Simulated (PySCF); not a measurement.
Orbital gap (eV) of eight silicon and germanium compounds: PBE beside ωB97X, computed with PySCF for isolated molecules in the bases named; differences from unrounded values. The eight are the first of their class met in an unordered collection, after screening for sound electronic states; none was chosen by its value. Each molecule has one DFT geometry for both levels.

| molecule | basis | ωB97X | PBE | difference |
|---|---|---|---|---|
| CH2ClFO2Si, SMILES C(=O)O[Si@@H](F)Cl | def2-TZVP | 12.81 | 5.16 | -7.66 |
| FH5O3Si2, SMILES O[Si](O)(O)[SiH2]F | def2-TZVP | 12.05 | 5.39 | -6.66 |
| B(Me)2(SiH3) (C₂H₉BSi), SMILES [SiH3]B(C)C | def2-TZVP | 10.86 | 4.12 | -6.75 |
| Se(Br)(SiH3) (BrH3SeSi), SMILES [SiH3][Se]Br | def2-TZVPD | 8.49 | 2.12 | -6.37 |
| C₃H₆F₂Si, SMILES C(/F)(=C/C)[SiH2]F | def2-TZVP | 11.73 | 5.04 | -6.69 |
| Si(H)(SH)3 (H4S3Si), SMILES S[SiH](S)S | def2-TZVP | 11.64 | 5.06 | -6.59 |
| C2H5ClFNSi, SMILES C/N=C/[Si@@H](Cl)F | def2-TZVP | 10.93 | 3.74 | -7.19 |
| C2H5FSi2, SMILES C#C[Si@@H](F)[SiH3] | def2-TZVP | 11.31 | 4.86 | -6.45 |

PBE lies below ωB97X in 8 and above it in 0 of the eight; the mean signed difference is -6.79 and the largest -7.66 eV.
